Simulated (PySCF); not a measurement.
Predicted microwave data (PBE0/pcSseg-1 in PySCF (dipole) on a GFN2-xTB geometry, gas phase) for one isomer of C7H13P:

| Quantity | Value |
| --- | --- |
| Rotational constants | A = 2990, B = 1206, C = 1106 MHz |
| Dipole components | \|μa\| = 3.14 D, \|μb\| = 2.42 D, \|μc\| = 0.84 D |
| Inertial defect | -131.15 u·Å² |
| κ | -0.89 |

Problem. Which structure is it? (One computed conformer of each.)
A. `[CH3:1]/[CH:2]=[CH:3]/[P:4]=[CH:5]/[CH:6]([CH3:7])[CH3:8]` with C2–C3–P4–C5 180°, P4–C5–C6–C7 -119°
B. `[CH2:1]=[P@:2]1([CH3:3])[CH:4]=[C:5]([CH3:6])[CH2:7][CH2:8]1` with C1–P2–C4–C5 -152°, C4–C5–C7–C8 15°, C5–C7–C8–P2 -22°, C1–P2–C8–C7 141°
C. `[CH2:1]=[CH:2][CH2:3][P:4]([CH:5]=[CH2:6])[CH2:7][CH3:8]` with C1–C2–C3–P4 116°, C2–C3–P4–C5 -169°, C3–P4–C5–C6 -123°, C3–P4–C7–C8 -170°

Solution. B. It is C=[P@]1(C)C=C(C)CC1, an asymmetric top, point group C1. The candidates at the same level (rigid rotor, commonest isotopes):

```json
{"SMILES": "C=[P@]1(C)C=C(C)CC1", "A (MHz)": "2990", "B (MHz)": "1206", "C (MHz)": "1106", "μa (D)": "3.14", "μb (D)": "2.42", "μc (D)": "0.84", "Δ (u·Å²)": "-131.15", "point group": "C1", "rotor": "asymmetric top"}
{"SMILES": "C=CCP(C=C)CC", "A (MHz)": "2286", "B (MHz)": "1111", "C (MHz)": "826.5", "μa (D)": "0.19", "μb (D)": "0.06", "μc (D)": "1.04", "Δ (u·Å²)": "-64.55", "point group": "C1", "rotor": "asymmetric top"}
{"SMILES": "C/C=C/P=C/C(C)C", "A (MHz)": "4852", "B (MHz)": "588.1", "C (MHz)": "583.7", "μa (D)": "0.44", "μb (D)": "0.00", "μc (D)": "1.11", "Δ (u·Å²)": "-97.66", "point group": "Cs", "rotor": "near-prolate asymmetric top"}
```

`C/C=C/P=C/C(C)C` has A 62 % too high; `C=CCP(C=C)CC` has C 25 % too low. No structure here is proved a minimum.

Run times: 3 timed runs behind this (PBE0/pcSseg-1 NMR shielding; inputs of 21 atoms) took 55 s to 2.3 min of wall time each, on one thread of Arm Neoverse V1 (where recorded). Some hosts were shared with other jobs.
